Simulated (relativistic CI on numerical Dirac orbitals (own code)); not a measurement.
Forbidden lines of Mc XVI

Computed by Dirac-Coulomb-Breit CI, KLI orbitals optimised for each configuration, model QED, unscaled Slater integrals (own radial code, finite nucleus).

Configuration list (outside the closed core [Xe] 4f14 5d10): 5f¹⁴6s²6p⁶, 5f¹⁴6s²6p⁵6d, 5f¹⁴6s²6p⁵6f, 5f¹⁴6s6p⁶6d, 5f¹³6s²6p⁶5g, 5f¹⁴6s²6p⁵7s, 5f¹³6s²6p⁶6d, 5f¹⁴6s²6p⁵6g, 5f¹³6s²6p⁶7s, 5f¹⁴6s6p⁶6f, 5f¹⁴6s²6p⁵7p. Double excitations out of closed p, d and f shells are left out; levels of such configurations are missing from the list, as are those of other unlisted configurations, and high levels can miss mixing partners.

```
λ vac (Å)                  Lower                   Upper  Type   A (s⁻¹)  E lower (eV)  E upper (eV)
   210.19  5f¹⁴6s²6p⁵6d ³F°3 [4]  5f¹³6s²6p⁶6d ³H°4 [20]    E2  2.82e+04        60.544       119.531
   227.37  5f¹⁴6s²6p⁵6d ³F°4 [6]  5f¹³6s²6p⁶6d ³G°5 [25]    E2  3.44e+04        66.704       121.233
   231.36  5f¹⁴6s²6p⁵6d ³P°1 [3]  5f¹³6s²6p⁶6d ³F°3 [14]    E2  5.09e+04        59.199       112.789
   232.02  5f¹⁴6s²6p⁵6d ³P°0 [2]  5f¹³6s²6p⁶6d ³P°2 [12]    E2  4.57e+04        57.286       110.723
   232.63  5f¹⁴6s²6p⁵6d ¹D°2 [7]  5f¹³6s²6p⁶6d ³F°4 [24]    E2  2.97e+04        67.683       120.980
   233.23  5f¹⁴6s²6p⁵6d ¹D°2 [7]  5f¹³6s²6p⁶6d ³D°3 [23]    E2  5.52e+04        67.683       120.844
   234.95  5f¹⁴6s²6p⁵6d ³F°3 [4]  5f¹³6s²6p⁶6d ³G°4 [15]    E2  2.69e+04        60.544       113.314
   235.92  5f¹⁴6s²6p⁵6d ³F°4 [6]  5f¹³6s²6p⁶6d ³H°6 [19]    E2  8.61e+04        66.704       119.256
   237.29  5f¹⁴6s²6p⁵6d ³D°2 [5]  5f¹³6s²6p⁶6d ³G°4 [15]    E2  6.54e+04        61.064       113.314
   239.03  5f¹⁴6s²6p⁵6d ¹D°2 [7]  5f¹³6s²6p⁶6d ³F°2 [21]    E2  4.49e+04        67.683       119.552
   239.70  5f¹⁴6s²6p⁵6d ³D°2 [5]  5f¹³6s²6p⁶6d ³F°3 [14]    E2  4.38e+04        61.064       112.789
   240.63  5f¹⁴6s²6p⁵6d ³P°1 [3]  5f¹³6s²6p⁶6d ³P°2 [12]    E2  5.61e+04        59.199       110.723
   241.20  5f¹⁴6s²6p⁵6d ³D°3 [8]  5f¹³6s²6p⁶6d ³G°5 [25]    E2  5.31e+04        69.831       121.233
   241.85  5f¹⁴6s²6p⁵6d ³F°3 [4]  5f¹³6s²6p⁶6d ³H°5 [13]    E2  7.82e+04        60.544       111.808
   242.40  5f¹⁴6s²6p⁵6d ³D°3 [8]  5f¹³6s²6p⁶6d ³F°4 [24]    E2  4.86e+04        69.831       120.980
   320.12  5f¹⁴6s²6p⁵6d ³P°0 [2]  5f¹⁴6s²6p⁵7s ³P°2 [10]    E2  2.76e+04        57.286        96.016
   336.75  5f¹⁴6s²6p⁵6d ³P°1 [3]  5f¹⁴6s²6p⁵7s ³P°2 [10]    E2  6.56e+04        59.199        96.016
   349.52  5f¹⁴6s²6p⁵6d ³F°3 [4]  5f¹⁴6s²6p⁵7s ³P°2 [10]    E2  6.44e+04        60.544        96.016
   354.73  5f¹⁴6s²6p⁵6d ³D°2 [5]  5f¹⁴6s²6p⁵7s ³P°2 [10]    E2  7.33e+04        61.064        96.016
   422.97  5f¹⁴6s²6p⁵6d ³F°4 [6]  5f¹⁴6s²6p⁵7s ³P°2 [10]    E2  8.08e+04        66.704        96.016
```

Terms are leading LS components. Brackets give the number of a level in order of energy, since labels repeat. The list gives strong lines, with weight on those to low levels. Levels whose partners in the same complex of configurations lie outside the list can be far off, and so can their lines. Rates are taken at the computed energies, electric ones in the length gauge.

At this charge energies of transitions that change n are usually good to better than 1 %, and those within a shell (Δn = 0) to a few per cent. Levels and lines within the n = 5 or 6 shells can be off by up to 10 % or somewhat more, and those that change n by about 2 %, since core polarisation is missing.

LS names give the leading component of a level, which can be under half, so a name can repeat, a term be missing and a line seem to break the LS rules.

Time and hardware: the calculation behind this took 1 s of wall time on one thread of Intel Xeon 6975P-C (Granite Rapids). The host was shared, so the time is rough.
